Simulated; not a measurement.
Reactions of CH4ClFOSi (`O[SiH2]C(F)Cl`).

Gas-phase electronic energies from the program, PBE0-D4/def2-TZVP geometries. CBS: MP2 limit from def2 TZ/QZ plus the TZ coupled-cluster correction, frozen cores. This one scheme is used for every species. Elements past krypton have def2 core potentials. For I outer-core shells are correlated without core-valence functions, which leaves a few kJ/mol of doubt a bond. One conformer a species, not always the lowest.

Task: Order these by ΔE at CCSD(T)/CBS, lowest first. (Estimate.)
A. `O[SiH2]C(F)Cl` + `CC(=O)F` → `F[SiH2]C(F)Cl` + `CC(=O)O`
B. `O[SiH2]C(F)Cl` + CH₄ → `CC(F)Cl` + `O[SiH3]`
C. `O[SiH2]C(F)Cl` + HI → `O[SiH2]I` + `FCCl`
D. `O[SiH2]C(F)Cl` + `O[Si](O)(O)S` → `O[SiH2]S[Si](O)(O)O` + `FCCl`
E. `O[SiH2]C(F)Cl` + `O[Si](F)(Cl)Cl` → `O[SiH2]O[Si](F)(Cl)Cl` + `FCCl`

Result: E (-34.4 kcal/mol), C (-25.5 kcal/mol), D (-22.2 kcal/mol), A (-13.8 kcal/mol), B (+3.4 kcal/mol).

Largest T1 diagnostic: 0.015, for `CC(=O)O`.

Wall-clock times of runs on species here: PBE0-D4/def2-TZVP vibrational analysis (11 runs), 1.7 s to 3.1 min each. They ran on 2 to 4 threads of various AMD EPYC, Arm Neoverse and Intel Xeon processors (where recorded). Some shared hosts; development build.
